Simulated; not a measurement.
Results of a calculation; reference values are marked as such.
Species: Cr IV. Configuration: [Ne] 3s2 3p5.75 3d3.25 (fractional occupations, a model configuration). Level of theory: non-relativistic Kohn-Sham, SOGGA, spin-polarised, spherical densities, point nucleus; open shells are filled with parallel spins first (a radial shooting solver on a logarithmic mesh with Libxc functionals).

Normalised radial functions P(r) = r R(r), r in bohr:

r,3p down
0.006963,0.0069
0.008923,0.0111
0.01134,0.0174
0.01442,0.0272
0.01833,0.0419
0.0233,0.0638
0.02963,0.0957
0.03766,0.1406
0.04788,0.2013
0.06086,0.2791
0.07737,0.3711
0.09915,0.4703
0.126,0.5488
0.1602,0.5769
0.2037,0.5138
0.259,0.3252
0.3292,0.0052
0.4185,-0.4013
0.532,-0.7963
0.6763,-1.0581
0.8597,-1.0992
1.093,-0.9252
1.401,-0.6217
1.78,-0.3361
2.263,-0.1397
2.877,-0.0417
3.658,-0.0082

3p down: eigenvalue -80.981 eV, 1 radial node at r = 0.330 bohr, <r> = 0.944 bohr, 90 % of the charge inside 1.45 bohr.

The run behind this took 0.16 s of wall time on one thread (processor not recorded).
